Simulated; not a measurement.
Values are calculated unless marked as measured or tabulated.
Charge is removed step by step from the 1s down level of the fermium ion Fm97+, starting from 1s(up 1, down 1) 2s1. Code: a radial shooting solver on a logarithmic mesh with Libxc functionals. Model: scalar-relativistic Kohn-Sham, PBE, spin-polarised, spherical densities, point nucleus; open shells are filled with parallel spins first (spin-orbit coupling, left out, can overturn this in heavy ions).

| removed (e) | E - E(0) (eV) | eigenvalue (eV) |
|---|---|---|
| 0 | 0.000 | -157875 |
| 0.125 | 19742.6 | -158098 |
| 0.25 | 39513 | -158315 |
| 0.375 | 59310 | -158527 |
| 0.5 | 79132 | -158729 |
| 0.625 | 98980 | -158919 |
| 0.75 | 118850 | -159087 |
| 0.875 | 138738 | -159209 |

The mean slope of the eigenvalue, de/dn, is 1520 eV per electron.

Time and hardware: 8 timed runs behind this took 0.06 to 0.07 s of wall time each (median 0.07 s), on one thread (processor not recorded).
